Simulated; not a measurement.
Input:

Input:
```yaml
crystal:
  periodic: [false, false, false]
  atoms:
    - {symbol: Sb, position_ang: [-0.55959393, -0.49015096, -0.68622022]}
    - {symbol: F, position_ang: [0.52352745, 0.53318068, 0.73337741]}
basis:
  gaussian:
    orbitals: def2-TZVP
hamiltonian:
  xc: b3lyp
  dispersion: d3bj
magnetization: {spin_polarized: true, initial_magnetization: 2}
relax: {f_tol: 0.002, max_steps: 150}
```

**Question.** What final total energy does it print?

**Answer.** -340.22105 Eh (B3LYP-D3(BJ)/def2-TZVP). The basis has 81 functions.
